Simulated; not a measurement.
Reactions of C3H7BF2, SMILES `CC(C)B(F)F`.

Computed with an electronic-structure code on PBE0-D4/def2-TZVP structures; ΔE is electronic, products minus reactants. CCSD(T)/CBS is the MP2 limit (def2-TZVPP, def2-QZVPP) plus CCSD(T) − MP2 in def2-TZVPP, frozen cores. This one scheme is used for every species. Functionals use def2-TZVPP. No spin–orbit coupling; open shells (•) take unrestricted orbitals. Elements past krypton have def2 core potentials. For Cd, Te outer-core shells are correlated without core-valence functions, which leaves a few kJ/mol of doubt a bond. One conformer a species, not always the lowest.

```csv
reaction,PBE-D4 (kJ/mol),B2PLYP (kJ/mol)
`CC(C)B(F)F` + `N[SiH3]` → `FB(F)N[SiH3]` + `CCC`,-108,-116
`CC(C)B(F)F` + `OB(O)[TeH]` → `CC(C)[Te]B(O)O` + `FBF`,25,25
`CC(C)B(F)F` → `F[B]F`• + `C[CH]C`•,420,423
`CC(C)B(F)F` + `C[B](F)[AlH2]` → `[CH3][AlH][B](C)F` + `CCB(F)F`,-50,-51
`CC(C)B(F)F` + `[NH2][Cd][OH]` → `CC(C)[O][Cd][NH2]` + `FBF`,65,65
`CC(C)B(F)F` → `CCB(F)F` + `[CH2]` (triplet),435,419
`CC(C)B(F)F` + `C=N` → `C=NB(F)F` + `CCC`,-66,-68
`CC(C)B(F)F` + NH₃ → `NB(F)F` + `CCC`,-108,-117
`CC(C)B(F)F` + H₂ → `CCB(F)F` + CH₄,-73,-81
`CC(C)B(F)F` + `O=CO` → `CC(=O)O` + `CCB(F)F`,-36,-37
```

(1) Give the CCSD(T)/CBS values in the same order. (Estimate.)

Largest T1 diagnostic: 0.016, for `O=CO`.

Answers

(1) Computed: -111, 17, 448, -47, 69, 431, -58, -108, -72, -34 kJ/mol.

Wall-clock times of runs on species here: PBE0-D4/def2-TZVP vibrational analysis (22 runs), 0.15 s to 2.9 min each. They ran on 2 to 4 threads of various AMD EPYC and Arm Neoverse processors (where recorded), plus one NVIDIA H100 GPU for 2 of the runs. Some shared hosts and GPUs; development build.
